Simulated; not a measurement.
`O=[CH][GaH][SiH3]` + `NC(N)O` → `NC(O)N[SiH3]` + `O=[CH][GaH2]`  (cleavage of the Si–Ga bond)

Isolated molecules relaxed with PBE0-D4/def2-TZVP; ΔE leaves out vibrations. CBS: MP2 limit from def2 TZ/QZ plus the TZ coupled-cluster correction, frozen cores. Functionals use def2-TZVPP. For Ga outer-core shells are correlated without core-valence functions, which leaves a few kJ/mol of doubt a bond. Scalar relativity is left out up to krypton. One conformer a species, not always the lowest.

CCSD(T)/CBS gives -22.8 kJ/mol.

**Question.** Another level gave -13.8 kJ/mol. Which?
A. PBE0-D4/def2-TZVPP
B. B97M-V/def2-TZVPP
C. r2SCANh/def2-TZVPP
D. HF/def2-TZVPP

**Answer.** A. PBE0-D4 -13.8, B97M-V -25.8, r2SCANh -19.4, HF/def2-TZVPP -38.4 kJ/mol.

Largest T1 diagnostic among the species: 0.017.

At CCSD(T), def2-SVP lies −3.7 kJ/mol from the extrapolated value and def2-TZVPP −2.1 kJ/mol. The D4 term adds −3.5 kJ/mol with B3LYP and −1.9 kJ/mol with PBE0; it sums over pairs of atoms, weighted by their polarisabilities, and B3LYP, whose exchange is more repulsive, gets the larger term. From PBE to PBE0 (25 % exact exchange), in def2-TZVPP and without D4, ΔE moves by −6.5 kJ/mol.

CCSD(T)/CBS has its own doubt, a few kJ/mol and more with outer-core shells, so smaller differences from it don't rank the levels.

B3LYP here is the variant with VWN-RPA as its local correlation; programs differ in this.

Wall-clock times of runs on species here (6 to 13 atoms): PBE0-D4/def2-TZVPP single point (4 runs), 1.9 to 3.5 s each; B97M-V/def2-TZVPP single point (4 runs), 5.5 to 11 s each; PBE0-D4/def2-TZVP relaxation (4 runs), 18 s to 2.5 min each; PBE0-D4/def2-TZVP vibrational analysis (4 runs), 58 s to 3.2 min each. They ran on 2 to 4 threads of AMD EPYC 9B14 or Arm Neoverse V1 (where recorded). Some hosts were shared with other jobs. The program was a development build.
